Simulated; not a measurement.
Results of a calculation; reference values are marked as such.
Ds, 110 electrons, occupied as [Rn] 5f14 6d9 7s0.5 7p0.5 (fractional occupations, a model configuration).

Level of theory: scalar-relativistic Kohn-Sham, SCAN, spin-polarised, spherical densities, finite nucleus; open shells are filled with parallel spins first (spin-orbit coupling, left out, can overturn this in heavy ions); meta-GGA in the generalised Kohn-Sham scheme; Fermi nuclear charge, rms radius 6.05 fm (estimated from 0.836 A^(1/3) + 0.57 fm) (a radial shooting solver on a logarithmic mesh with Libxc functionals).

Energy parts (hartree):
total: -44680.8714
kinetic: 58220.1819
electron-nucleus: -118261.5884
Hartree: 16020.7661
exchange-correlation: -660.2310

Orbitals (lengths in bohr, moments of r in powers of bohr):
[
 {"orbital": "1s up", "occ.": "1", "eigenvalue (hartree)": "-6728.630", "<1/r>": "178.5"},
 {"orbital": "1s down", "occ.": "1", "eigenvalue (hartree)": "-6728.629", "<1/r>": "178.5"},
 {"orbital": "2s up", "occ.": "1", "eigenvalue (hartree)": "-1359.020", "<1/r>": "42.20"},
 {"orbital": "2s down", "occ.": "1", "eigenvalue (hartree)": "-1359.019", "<1/r>": "42.20"},
 {"orbital": "2p up", "occ.": "3", "eigenvalue (hartree)": "-1034.253", "<1/r>": "30.61"},
 {"orbital": "2p down", "occ.": "3", "eigenvalue (hartree)": "-1034.252", "<1/r>": "30.61"},
 {"orbital": "3s up", "occ.": "1", "eigenvalue (hartree)": "-362.8720", "<1/r>": "15.11"},
 {"orbital": "3s down", "occ.": "1", "eigenvalue (hartree)": "-362.8715", "<1/r>": "15.11"},
 {"orbital": "3p up", "occ.": "3", "eigenvalue (hartree)": "-275.7915", "<1/r>": "11.97"},
 {"orbital": "3p down", "occ.": "3", "eigenvalue (hartree)": "-275.7909", "<1/r>": "11.97"},
 {"orbital": "3d up", "occ.": "5", "eigenvalue (hartree)": "-220.6579", "<1/r>": "10.80"},
 {"orbital": "3d down", "occ.": "5", "eigenvalue (hartree)": "-220.6570", "<1/r>": "10.80"},
 {"orbital": "4s up", "occ.": "1", "eigenvalue (hartree)": "-102.7203", "<1/r>": "6.600"},
 {"orbital": "4s down", "occ.": "1", "eigenvalue (hartree)": "-102.7190", "<1/r>": "6.600"},
 {"orbital": "4p up", "occ.": "3", "eigenvalue (hartree)": "-74.48110", "<1/r>": "5.431"},
 {"orbital": "4p down", "occ.": "3", "eigenvalue (hartree)": "-74.48007", "<1/r>": "5.431"},
 {"orbital": "4d up", "occ.": "5", "eigenvalue (hartree)": "-53.39725", "<1/r>": "4.861"},
 {"orbital": "4d down", "occ.": "5", "eigenvalue (hartree)": "-53.39590", "<1/r>": "4.861"},
 {"orbital": "4f up", "occ.": "7", "eigenvalue (hartree)": "-33.56838", "<1/r>": "4.501"},
 {"orbital": "4f down", "occ.": "7", "eigenvalue (hartree)": "-33.56691", "<1/r>": "4.501"},
 {"orbital": "5s up", "occ.": "1", "eigenvalue (hartree)": "-25.99104", "<1/r>": "3.104"},
 {"orbital": "5s down", "occ.": "1", "eigenvalue (hartree)": "-25.98840", "<1/r>": "3.104"},
 {"orbital": "5p up", "occ.": "3", "eigenvalue (hartree)": "-16.69863", "<1/r>": "2.565"},
 {"orbital": "5p down", "occ.": "3", "eigenvalue (hartree)": "-16.69704", "<1/r>": "2.565"},
 {"orbital": "5d up", "occ.": "5", "eigenvalue (hartree)": "-9.07930", "<1/r>": "2.190"},
 {"orbital": "5d down", "occ.": "5", "eigenvalue (hartree)": "-9.07733", "<1/r>": "2.190"},
 {"orbital": "6s up", "occ.": "1", "eigenvalue (hartree)": "-4.35536", "<1/r>": "1.387"},
 {"orbital": "6s down", "occ.": "1", "eigenvalue (hartree)": "-4.34253", "<1/r>": "1.389"},
 {"orbital": "5f up", "occ.": "7", "eigenvalue (hartree)": "-2.10381", "<1/r>": "1.731"},
 {"orbital": "5f down", "occ.": "7", "eigenvalue (hartree)": "-2.09863", "<1/r>": "1.733"},
 {"orbital": "6p up", "occ.": "3", "eigenvalue (hartree)": "-1.98660", "<1/r>": "1.057"},
 {"orbital": "6p down", "occ.": "3", "eigenvalue (hartree)": "-1.96926", "<1/r>": "1.057"},
 {"orbital": "7s up", "occ.": "0.5", "eigenvalue (hartree)": "-0.35685", "<1/r>": "0.4830"},
 {"orbital": "6d up", "occ.": "5", "eigenvalue (hartree)": "-0.26879", "<1/r>": "0.6741"},
 {"orbital": "6d down", "occ.": "4", "eigenvalue (hartree)": "-0.24252", "<1/r>": "0.6828"},
 {"orbital": "7p up", "occ.": "0.5", "eigenvalue (hartree)": "-0.06183", "<1/r>": "0.2843"}
]

The highest occupied level is 7p up at -1.682 eV. The spin density at the nucleus is 605.8 e/bohr^3 (1s 1.4, 2s 0.3, 3s 2.0, 4s 4.7, 5s 5.5, 6s -34.9, 7s 626.9).

Empty levels of this run are not shown, since the potential may be unsettled where no density lies.

Run time: the calculation behind this took 0.35 s of wall time on one thread (processor not recorded).
